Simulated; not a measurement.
Reactions of C2H9NSi2 (`C=C[SiH2]N[SiH3]`).

Isolated molecules relaxed with PBE0-D4/def2-TZVP; ΔE leaves out vibrations. CBS: MP2 limit from def2 TZ/QZ plus the TZ coupled-cluster correction, frozen cores. This one scheme is used for every species. DFT in def2-TZVPP. Elements past krypton have def2 core potentials. For I, Sn outer-core shells are correlated without core-valence functions, which leaves a few kJ/mol of doubt a bond. One conformer a species, not always the lowest.

```
                                                                   reaction  ωB97X-V (kJ/mol)  MP2/CBS(def2) (kJ/mol)
       `C=C[SiH2]N[SiH3]` + `[SnH3][I]` → `C=C[SiH2]I` + `[SiH3][NH][SnH3]`                81                      79
            `C=C[SiH2]N[SiH3]` + `NB(O)Cl` → `NB(Cl)O[SiH3]` + `C=C[SiH2]N`               -24                     -23
   `C=C[SiH2]N[SiH3]` + `CO[SiH](N)F` → `[SiH3]N[SiH3]` + `C=C[Si](N)(F)OC`                -3                       1
              `C=C[SiH2]N[SiH3]` + `CSC(O)S` → `C=C[SiH2]N[SiH2]O` + `CSCS`              -185                    -200
  `C=C[SiH2]N[SiH3]` + `C=C([SiH3])S` → `[SiH3]N[SiH2]S` + `C=CC(=C)[SiH3]`               -91                     -95
                      `C=C[SiH2]N[SiH3]` + `BN` → `BN[SiH2]C=C` + `N[SiH3]`                18                      18
            `C=C[SiH2]N[SiH3]` + `[SiH3]P` → `[SiH3]P[SiH3]` + `C=C[SiH2]N`                28                      28
`C=C[SiH2]N[SiH3]` + `N=C[O][AlH2]` → `[AlH2][O]/C=N\[SiH3]` + `C=C[SiH2]N`                10                      11
         `C=C[SiH2]N[SiH3]` + `F[SiH2]F` → `C=C[SiH](F)F` + `[SiH3]N[SiH3]`                -6                       0
            `C=C[SiH2]N[SiH3]` + `C=C(N)S` → `C=C(N)S[SiH3]` + `C=C[SiH2]N`                -5                      -7
```

Give the CCSD(T)/CBS values in the same order. (Estimate.)

The program gave: 80, -24, -1, -192, -93, 18, 29, 13, -3, -4 kJ/mol.

Largest T1 diagnostic: 0.015, for `N=C[O][AlH2]`.

Wall-clock times of runs on species here (5 to 15 atoms): PBE0-D4/def2-TZVPP single point (27 runs), 0.6 to 7 s each on 2 to 4 threads, plus one NVIDIA H100 GPU for 2 of the runs; PBE0-D4/def2-TZVP vibrational analysis (22 runs), 4.1 s to 5.3 min each on 2 to 4 threads. They ran on various AMD EPYC, Arm Neoverse and Intel Xeon processors (where recorded). Some hosts and some GPUs were shared with other jobs. The program was a development build.
